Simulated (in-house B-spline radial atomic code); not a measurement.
Whole-atom quantities along the 70-electron series, configuration 1s2 2s2 2p6 3s2 3p6 3d10 4s2 4p6 4d10 4f14 5s2 5p6 5d3/2(2). Breit and QED terms are first order and not part of the total energy; the density at the nucleus is averaged over the nuclear charge. Computed with an all-electron radial atomic-structure program (B-spline basis): Dirac-Hartree-Fock, jj configuration that fills j = l - 1/2 first, finite nuclei.

For ions that NIST doesn't list, the configuration is carried over from the isoelectronic series.

| ion | Z | E/Z² (Eh) | Σ<r²> (bohr²) | n(0)/Z³ (bohr⁻³) | Lamb diamagnetic shielding (ppm) | repulsion over attraction | Breit energy (eV) | vacuum polarisation (eV) |
| --- | --- | --- | --- | --- | --- | --- | --- | --- |
| Pu24+ | 94 | -3.332 | 9.5735 | 7.6196 | 14130.6 | 0.11925 | 1074.2 | -246.59 |
| Am25+ | 95 | -3.3512 | 9.1927 | 8.0095 | 14390.6 | 0.11787 | 1116.54 | -262.66 |
| Cm26+ | 96 | ? | ? | ? | ? | ? | ? | ? |
| Bk27+ | 97 | -3.3899 | 8.4972 | 8.973 | 14926.2 | 0.1151 | 1205.4 | -298.45 |
| Cf28+ | 98 | -3.4094 | 8.1789 | 9.4325 | 15201.1 | 0.11372 | 1251.92 | -317.94 |
| Es29+ | 99 | -3.429 | 7.8781 | 9.9451 | 15481.8 | 0.11235 | 1299.94 | -338.83 |
| Fm30+ | 100 | -3.4488 | 7.5936 | 10.458 | 15767.8 | 0.11098 | 1349.46 | -361.01 |
| Md31+ | 101 | -3.4687 | 7.3241 | 11.04 | 16060.4 | 0.10961 | 1400.61 | -384.85 |
| No32+ | 102 | -3.4887 | 7.0686 | 11.662 | 16359.5 | 0.10824 | 1453.41 | -410.36 |
| Lr33+ | 103 | -3.5089 | 6.8259 | 12.264 | 16664.5 | 0.10688 | 1507.85 | -437.36 |
| Rf34+ | 104 | -3.5293 | 6.5953 | 12.971 | 16977.5 | 0.10552 | 1564.13 | -466.54 |
| Db35+ | 105 | -3.5499 | 6.3758 | 13.728 | 17298.2 | 0.10416 | 1622.25 | -497.81 |
| Sg36+ | 106 | -3.5707 | 6.1668 | 14.538 | 17626.8 | 0.1028 | 1682.28 | -531.32 |
| Bh37+ | 107 | -3.5918 | 5.9676 | 15.408 | 17964 | 0.10144 | 1744.3 | -567.25 |
| Hs38+ | 108 | -3.6132 | 5.7774 | 16.372 | 18310.7 | 0.10008 | 1808.43 | -605.99 |
| Mt39+ | 109 | -3.6347 | 5.5959 | 17.26 | 18664.7 | 0.098734 | 1874.56 | -646.76 |
| Ds40+ | 110 | -3.6565 | 5.4224 | 18.26 | 19029.4 | 0.097381 | 1942.98 | -690.77 |
| Rg41+ | 111 | -3.6787 | 5.2564 | 19.422 | 19406 | 0.096021 | 2013.86 | -738.61 |
| Cn42+ | 112 | ? | ? | ? | ? | ? | ? | ? |
| Fl44+ | 114 | -3.7474 | 4.7994 | 23.287 | 20604.5 | 0.091942 | 2241.53 | -903.95 |
| Mc45+ | 115 | -3.7711 | 4.6594 | 24.841 | 21031.3 | 0.090574 | 2323 | -968.21 |
| Lv46+ | 116 | ? | ? | ? | ? | ? | ? | ? |
| Ts47+ | 117 | -3.8197 | 4.3959 | 28.211 | 21927.7 | 0.087834 | 2494.9 | -1111.52 |
| Og48+ | 118 | -3.8448 | 4.2718 | 30.129 | 22400.8 | 0.086457 | 2585.78 | -1192.07 |

**Question.** Fill in the row of Cm26+.

**Answer.** E/Z² (Eh): -3.3705; Σ<r²> (bohr²): 8.8345; n(0)/Z³ (bohr⁻³): 8.5144; Lamb diamagnetic shielding (ppm): 14656.3; repulsion over attraction: 0.11648; Breit energy (eV): 1160.3; vacuum polarisation (eV): -280.1.

**Question.** Fill in the row of Cn42+.

**Answer.** E/Z² (Eh): -3.7013; Σ<r²> (bohr²): 5.0975; n(0)/Z³ (bohr⁻³): 20.613; Lamb diamagnetic shielding (ppm): 19793.2; repulsion over attraction: 0.094663; Breit energy (eV): 2087.13; vacuum polarisation (eV): -789.69.

**Question.** Fill in the row of Lv46+.

**Answer.** E/Z² (Eh): -3.7952; Σ<r²> (bohr²): 4.525; n(0)/Z³ (bohr⁻³): 26.435; Lamb diamagnetic shielding (ppm): 21471.3; repulsion over attraction: 0.089208; Breit energy (eV): 2407.35; vacuum polarisation (eV): -1036.94.

**Question.** With what power of Z does the column «Breit energy (eV)» change over this range?

**Answer.** A fit of the logarithm of its size against log Z from Z = 94 to 118 has slope 3.85.

Timing: 24 timed runs behind this needed 0.68 to 2.4 s of wall time each (median 1.1 s), on one thread (processor not recorded).
